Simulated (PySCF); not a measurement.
## Dipole moment and polarisability of `O=CO[C@@H]1CC=COC1`

Species: C6H8O3.
Numbering: `[O:1]=[CH:2][O:3][C@@H:4]1[CH2:5][CH:6]=[CH:7][O:8][CH2:9]1` (hydrogens: H10 on C2; H11 on C4; H12, H13 on C5; H14 on C6; H15 on C7; H16, H17 on C9)

Structure used (PBE0-D3(BJ)/def2-SVP), in Å, numbered top down from 1:
```
atom  x, y, z in Å
O1     3.390    1.239   -0.382
C2     3.100    0.097   -0.180
O3     1.876   -0.381    0.056
C4     0.783    0.539    0.084
C5     0.145    0.542    1.461
C6    -1.245    1.098    1.364
C7    -1.854    1.281    0.186
O8    -1.340    0.939   -1.015
C9    -0.222    0.083   -0.964
H10    3.820   -0.748   -0.161
H11    1.154    1.542   -0.176
H12    0.145   -0.489    1.858
H13    0.756    1.142    2.156
H14   -1.768    1.400    2.273
H15   -2.839    1.742    0.086
H16   -0.547   -0.947   -0.727
H17    0.231    0.085   -1.965
```

Level: wB97X-D/def2-SVPD (PySCF), static field, nuclei fixed, core orbitals frozen in the response. The polarisability tensor in these axes (au):

```
x   91.27 -5.16 -0.96
y   -5.16 68.30  0.78
z   -0.96  0.78 76.72
```

**Question.** Give the principal values, the mean and the anisotropy Δα = √{½[(α1 − α2)² + (α2 − α3)² + (α1 − α3)²]}.

**Answer.** Principal values 67.16, 76.68 and 92.45 au; mean 78.76 au = 11.67 Å³ = 12.99 × 10⁻⁴⁰ C²·m²/J; Δα = 22.12 au (28 % of the mean).

**Question.** What is the dipole moment, and where does it point?

**Answer.** (-0.80, -1.72, 1.05) D, 2.17 D in size, pointing from the negative to the positive side. Measured along this direction, the outermost atoms are O1 at the negative end and H12 at the positive end.

**Question.** Along which axes do the principal values lie, and how far do the nuclei extend along each?

**Answer.** Largest value along (0.98, -0.21, -0.07), where the nuclei span 7.03 Å; middle along (0.08, 0.04, 1.00), 4.19 Å; least along (0.21, 0.98, -0.06), 2.93 Å. The response follows the extents in order.

**Question.** Refractivity n − 1 of an ideal gas of it at 400 K and 1 atm, from the electronic α?

**Answer.** N = p/kT = 1.8347 × 10¹⁹ cm⁻³, so n − 1 = 2π × N × 11.67 × 10⁻²⁴ cm³ = 1345 × 10⁻⁶ at long wavelengths.

**Question.** Traceless (Buckingham) quadrupole moment about the centre of nuclear charge: eigenvalues?

**Answer.** -11.57, 1.71, 9.86 D·Å. The values depend on the origin, since the dipole doesn't vanish. The electronic extent ⟨r²⟩ about the same centre is 1261 bohr², a root-mean-square distance of 2.28 Å for the 68 electrons.

**Question.** In a dilute gas of rigid molecules at 273 K, how does the orientational term μ²/3kT compare with the electronic polarisability?

**Answer.** In Gaussian units μ²/3kT = 41.82 Å³ against 11.67 Å³, a ratio of 3.58; the Debye molar polarisation (4π/3)N_A(α + μ²/3kT) is 134.9 cm³/mol, leaving out the vibrational part.

**Question.** Find the Langevin capture rate constant for O2+ (31.990 u) meeting this molecule (128.047 u), k = 2.342 × 10⁻⁹ cm³/s × √(α in Å³ / reduced mass in u).

**Answer.** The reduced mass is 25.60 u, so k = 1.58 × 10⁻⁹ cm³/s. The formula leaves out the permanent dipole, which adds to the capture rate.

Geometry: PBE0-D3(BJ)/def2-SVP, one conformer, isolated molecule.

Timing: the TDDFT wB97X-D/def2-SVPD run behind this (17 atoms in its input) took 39 s of wall time on one thread of AMD EPYC 9R45, with a peak memory of 1.2 GiB. The host was shared with other jobs, which can slow a run.
